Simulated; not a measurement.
Constitutional and geometric isomers with formula H4B2Si. Gas-phase values, no solvent. One relaxed conformer stands for each flexible species; it need not be the lowest. Strings in code marks are SMILES.

Quantity: electronic energy of isomers of H4B2Si relative to `B1B[SiH2]1`, in kcal/mol. All species are taken as singlets. `B=B[SiH3]` is a relative of HBBH, whose ground state is a triplet, so its row is for a singlet that is probably not its ground state. The DFT solution of `B=B[SiH3]` is unstable or spin-contaminated; the geometry comes from it. The restricted reference of `B1B[SiH2]1`, `BB=[SiH2]`, `[H]/B=[SiH]\B` and `B=B[SiH3]` is unstable towards unrestricted orbitals.

Level 1: frozen-core CCSD(T)/cc-pVTZ // B3LYP-D3(BJ)/def2-TZVP
Level 2: frozen-core CCSD(T)/6-31g // B3LYP-D3(BJ)/def2-TZVP
Level 3: BLYP/cc-pVTZ // B3LYP-D3(BJ)/def2-TZVP
Level 4: r2SCAN0/cc-pVTZ // B3LYP-D3(BJ)/def2-TZVP

```json
[
 {"species": "`BB=[SiH2]`", "level 2": "3.22", "level 3": "11.1", "level 4": "17.4"},
 {"species": "`[H]/B=[SiH]\\B`", "level 2": "7.61", "level 3": "18.8", "level 4": "23.2"},
 {"species": "`B=B[SiH3]`", "level 2": "36.7", "level 3": "41.0", "level 4": "44.6"}
]
```

Problem. What does level 1 give for each, and how far do the other levels lie from it on average?

Solution. 
- `BB=[SiH2]`: 15.9
- `[H]/B=[SiH]\B`: 20.3
- `B=B[SiH3]`: 39.7
Mean absolute difference from level 1, which has limits of its own, over these rows (drawn at random from the members that have all these levels): level 2 9.43 kcal/mol, level 3 2.54 kcal/mol, level 4 3.14 kcal/mol.
